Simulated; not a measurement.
Reaction (substitution at a C–Sn bond): `[CH3][SnH]([OH])[CH]=O` + `[NH2][Al]([F])[Cl]` → `C[NH][Al]([F])[Cl]` + `O=[CH][SnH2][OH]`

Program: an electronic-structure code. Geometries: PBE0-D4/def2-TZVP. ΔE: electronic, gas phase. CBS: MP2 limit from def2 TZ/QZ plus the TZ coupled-cluster correction, frozen cores. DFT in def2-TZVPP. B3LYP here is the variant with VWN-RPA as its local correlation; programs differ in this. def2 core potentials past Kr. For Sn outer-core shells are correlated without core-valence functions, which leaves a few kJ/mol of doubt a bond. One conformer a species, not always the lowest.

```
             level  ΔE (kJ/mol)  difference from CCSD(T)/CBS
           BLYP-D4         72.2                        -10.6
           PBE0-D4         72.6                        -10.2
          B3LYP-D4         72.7                        -10.1
          BHLYP-D4         72.7                        -10.1
           r2SCANh         74.8                         -8.0
           r2SCAN0         74.7                         -8.1
           LC-ωPBE         73.1                         -9.7
     HF/def2-TZVPP         69.3                        -13.5
SCS-MP2/def2-TZVPP         78.7                         -4.1
      HF/CBS(def2)         70.1                        -12.7
       CCSD(T)/CBS         82.8                            0
```

Largest T1 diagnostic among the species: 0.016.

Leaving LDA and LC-ωPBE aside and taking each functional with its dispersion term where it has one, the values, not all of them listed here, spread over 8.6 kJ/mol, from B97M-V to PBE-QIDH. LDA lies −9.0 kJ/mol from PBE without D4. At CCSD(T), def2-SVP lies −29.0 kJ/mol from the extrapolated value and def2-TZVPP −5.8 kJ/mol. In def2-TZVPP, CCSD(T) changes the Hartree–Fock value by +7.6 kJ/mol (the triples alone add +0.7 kJ/mol) and MP2 changes it by +15.0 kJ/mol.

CCSD(T)/CBS has its own doubt, a few kJ/mol and more with outer-core shells, so smaller differences from it don't rank the levels.

Wall times of runs on species here (6 to 11 atoms): BLYP-D4/def2-TZVPP single point (4 runs), 1.4 to 2.7 s each; BHLYP-D4/def2-TZVPP single point (4 runs), 2.2 to 3.5 s each; B3LYP-D4/def2-TZVPP single point (4 runs), 2.8 to 5 s each; CCSD(T)/def2-SVP single point (4 runs), 1.3 to 11 s each; PBE0-D4/def2-TZVP relaxation (4 runs), 14 to 68 s each; CCSD(T)/def2-TZVPP single point (4 runs), 33 s to 5.6 min each. They ran on 2 to 4 threads of Arm Neoverse V1 or Arm Neoverse V2 (where recorded). Some hosts were shared, so the times are rough. The program was a development build.
